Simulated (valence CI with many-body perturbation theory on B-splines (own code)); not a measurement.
## Level structure of Db⁷³⁺

Computed by valence CI with perturbative core correlation (CI+MBPT): four valence electrons over a frozen Dirac-Fock core [Ar] 3d10, a basis of 11 s, 11 p, 10 d, 8 f, 5 g, 2 h functions for each j, with the one-electron correlation potential Σ1 (screened to all orders), the two-electron term Σ2, the three-electron term Σ3, Breit, model QED; selected single and double excitations, second order for the rest, scaled by the run's own slope (own B-spline code, finite nucleus).

The last digits are not significant, and no measured levels were compared; by estimate large intervals hold to a few tenths of a per cent, small ones and those within an open d or f shell to about a per cent. Among the levels kept, up to 610 cm⁻¹ of a level comes from second order outside the variational space, and about a tenth of that is noise between levels of different J, which matters for small intervals.

Levels 1 to 45 of 170, with energies above the lowest level, (4s^2 4p1/2^2) J=0. "Leading %" is the weight of the configuration and term that name the level; weights of strongly mixed levels are sums over their largest components and can fall short. In the jj column 3d3/2^4 stands for four electrons in 3d with j = 3/2. Lifetimes count E1, E2, E3, M1 and M2 decay at the calculated energies, and are blank where another channel may lead or the interval is too uncertain; long ones can be off by a factor of two.

| No. | Configuration | Term | J | E (Ry) | Leading % | Lifetime | Leading jj | Second component |
| --- | --- | --- | --- | --- | --- | --- | --- | --- |
| 1 | 4s2 4p2 | 3P | 0 | 0.00 | 68 |  | 4s^2 4p1/2^2 (100 %) | 32 % 4s2 4p2 1S |
| 2 | 4s2 4p2 | 3P | 1 | 47.48 | 100 | 660 ps | 4s^2 4p1/2 4p3/2 (100 %) |  |
| 3 | 4s2 4p2 | 1D | 2 | 47.96 | 66 | 3.48 ns | 4s^2 4p1/2 4p3/2 (100 %) | 34 % 4s2 4p2 3P |
| 4 | 4s 4p3 | 3P° | 2 | 61.37 | 49 | 12.4 ps | 4s 4p1/2^2 4p3/2 (99 %) | 24 % 4s 4p3 5S° |
| 5 | 4s 4p3 | 1P° | 1 | 63.05 | 30 | 113 fs | 4s 4p1/2^2 4p3/2 (94 %) | 28 % 4s 4p3 3D° |
| 6 | 4s2 4p 4d | 3F° | 2 | 67.12 | 75 | 16.5 ps | 4s^2 4p1/2 4d3/2 (100 %) | 20 % 4s2 4p 4d 1D° |
| 7 | 4s2 4p 4d | 3D° | 1 | 69.50 | 48 | 33.9 fs | 4s^2 4p1/2 4d3/2 (94 %) | 30 % 4s2 4p 4d 1P° |
| 8 | 4s2 4p 4d | 3P° | 2 | 77.44 | 47 | 567 fs | 4s^2 4p1/2 4d5/2 (99 %) | 34 % 4s2 4p 4d 3D° |
| 9 | 4s2 4p 4d | 3F° | 3 | 77.60 | 48 | 701 fs | 4s^2 4p1/2 4d5/2 (100 %) | 30 % 4s2 4p 4d 1F° |
| 10 | 4s 4p2 4d | 3D | 1 | 81.16 | 48 | 5.77 ps | 4s 4p1/2^2 4d3/2 (100 %) | 34 % 4s 4p2 4d 5F |
| 11 | 4s 4p2 4d | 3D | 2 | 81.67 | 30 | 5.65 ps | 4s 4p1/2^2 4d3/2 (99 %) | 15 % 4s 4p2 4d 5F |
| 12 | 4s 4p2 4d | 3D | 3 | 91.17 | 38 | 690 fs | 4s 4p1/2^2 4d5/2 (98 %) | 17 % 4s 4p2 4d 5D |
| 13 | 4s 4p2 4d | 3D | 2 | 92.15 | 26 | 637 fs | 4s 4p1/2^2 4d5/2 (99 %) | 24 % 4s 4p2 4d 3F |
| 14 | 4s2 4p2 | 3P | 2 | 95.82 | 65 | 87.9 ps | 4s^2 4p3/2^2 (98 %) | 33 % 4s2 4p2 1D |
| 15 | 4s2 4p2 | 1S | 0 | 96.95 | 67 | 145 ps | 4s^2 4p3/2^2 (99 %) | 32 % 4s2 4p2 3P |
| 16 | 4s2 4p 4f | 3G | 3 | 98.23 | 73 | 881 fs | 4s^2 4p1/2 4f5/2 (100 %) | 19 % 4s2 4p 4f 1F |
| 17 | 4s2 4p 4f | 3F | 2 | 99.08 | 45 | 912 fs | 4s^2 4p1/2 4f5/2 (98 %) | 31 % 4s2 4p 4f 1D |
| 18 | 4s2 4p 4f | 3D | 3 | 101.61 | 53 | 1.41 ps | 4s^2 4p1/2 4f7/2 (98 %) | 30 % 4s2 4p 4f 3F |
| 19 | 4s2 4p 4f | 3G | 4 | 101.66 | 42 | 1.81 ps | 4s^2 4p1/2 4f7/2 (100 %) | 32 % 4s2 4p 4f 1G |
| 20 | 4s 4p3 | 3D° | 2 | 108.19 | 50 | 279 fs | 4s 4p1/2 4p3/2^2 (98 %) | 47 % 4s 4p3 5S° |
| 21 | 4s 4p3 | 3D° | 3 | 109.31 | 97 | 338 fs | 4s 4p1/2 4p3/2^2 (97 %) |  |
| 22 | 4s 4p3 | 3P° | 0 | 109.97 | 95 | 151 fs | 4s 4p1/2 4p3/2^2 (95 %) | 5 % 4s2 4p 4d 3P° |
| 23 | 4s 4p3 | 3P° | 1 | 110.99 | 38 | 85.0 fs | 4s 4p1/2 4p3/2^2 (95 %) | 22 % 4s 4p3 3S° |
| 24 | 4s 4p3 | 1D° | 2 | 111.00 | 68 | 66.8 fs | 4s 4p1/2 4p3/2^2 (88 %) | 13 % 4s 4p3 3D° |
| 25 | 4s 4p3 | 3S° | 1 | 111.27 | 32 | 51.0 fs | 4s 4p1/2 4p3/2^2 (99 %) | 28 % 4s 4p3 3P° |
| 26 | 4s 4p2 4f | 3F° | 2 | 112.41 | 42 | 498 fs | 4s 4p1/2^2 4f5/2 (95 %) | 30 % 4s 4p2 4f 5G° |
| 27 | 4s 4p2 4f | 3F° | 3 | 112.58 | 29 | 798 fs | 4s 4p1/2^2 4f5/2 (97 %) | 14 % 4s 4p2 4f 3G° |
| 28 | 4s 4p2 4f | 3F° | 4 | 115.47 | 40 | 1.61 ps | 4s 4p1/2^2 4f7/2 (100 %) | 17 % 4s 4p2 4f 5D° |
| 29 | 4s 4p2 4f | 3F° | 3 | 115.94 | 25 | 1.39 ps | 4s 4p1/2^2 4f7/2 (98 %) | 23 % 4s 4p2 4f 3G° |
| 30 | 4s2 4p 4d | 3D° | 2 | 116.62 | 49 | 37.9 fs | 4s^2 4p3/2 4d3/2 (91 %) | 20 % 4s2 4p 4d 1D° |
| 31 | 4s2 4p 4d | 3F° | 3 | 116.76 | 50 | 58.9 fs | 4s^2 4p3/2 4d3/2 (98 %) | 38 % 4s2 4p 4d 1F° |
| 32 | 4s2 4p 4d | 3P° | 0 | 116.84 | 95 | 47.7 fs | 4s^2 4p3/2 4d3/2 (95 %) | 5 % 4s 4p3 3P° |
| 33 | 4s2 4p 4d | 3P° | 1 | 116.85 | 53 | 45.2 fs | 4s^2 4p3/2 4d3/2 (95 %) | 37 % 4s2 4p 4d 3D° |
| 34 | 4s2 4p 4d | 3F° | 4 | 124.44 | 99 | 259 ps | 4s^2 4p3/2 4d5/2 (99 %) |  |
| 35 | 4p4 | 3P | 2 | 124.84 | 58 | 80.2 fs | 4p1/2^2 4p3/2^2 (86 %) | 28 % 4p4 1D |
| 36 | 4s2 4p 4d | 1D° | 2 | 125.15 | 44 | 895 fs | 4s^2 4p3/2 4d5/2 (99 %) | 43 % 4s2 4p 4d 3P° |
| 37 | 4p4 | 1S | 0 | 125.85 | 55 | 82.1 fs | 4p1/2^2 4p3/2^2 (83 %) | 29 % 4p4 3P |
| 38 | 4s2 4p 4d | 3D° | 3 | 126.46 | 66 | 328 fs | 4s^2 4p3/2 4d5/2 (98 %) | 32 % 4s2 4p 4d 1F° |
| 39 | 4s2 4p 4d | 1P° | 1 | 126.90 | 62 | 492 fs | 4s^2 4p3/2 4d5/2 (98 %) | 26 % 4s2 4p 4d 3P° |
| 40 | 4s 4p2 4d | 5D | 1 | 127.51 | 49 | 2.29 ps | 4s 4p1/2 4p3/2 4d3/2 (100 %) | 23 % 4s 4p2 4d 5F |
| 41 | 4s 4p2 4d | 5D | 0 | 127.54 | 77 | 559 fs | 4s 4p1/2 4p3/2 4d3/2 (92 %) | 12 % 4s 4p2 4d 3P |
| 42 | 4s 4p2 4d | 5F | 2 | 127.59 | 42 | 342 fs | 4s 4p1/2 4p3/2 4d3/2 (94 %) | 16 % 4s 4p2 4d 3F |
| 43 | 4s 4p2 4d | 5F | 3 | 127.93 | 40 | 1.51 ps | 4s 4p1/2 4p3/2 4d3/2 (99 %) | 35 % 4s 4p2 4d 3F |
| 44 | 4s 4p2 4d | 3G | 4 | 128.97 | 33 | 7.23 ps | 4s 4p1/2 4p3/2 4d3/2 (98 %) | 21 % 4s 4p2 4d 1G |
| 45 | 4s 4p2 4d | 3F | 2 | 129.82 | 61 | 84.4 fs | 4s 4p1/2 4p3/2 4d3/2 (95 %) | 11 % 4s 4p2 4d 3P |

The ionisation energy to 4s2 4p 2P°_1/2 of the next ion comes out as 6280.8 eV (NIST: 6280 ± 90 eV (theoretical)). All 170 levels together are meant to be complete up to 171.28 Ry.

Cost: the calculation behind this took 2.5 min (wall time) on one thread of Arm Neoverse V1. The host was shared, so the time is rough.
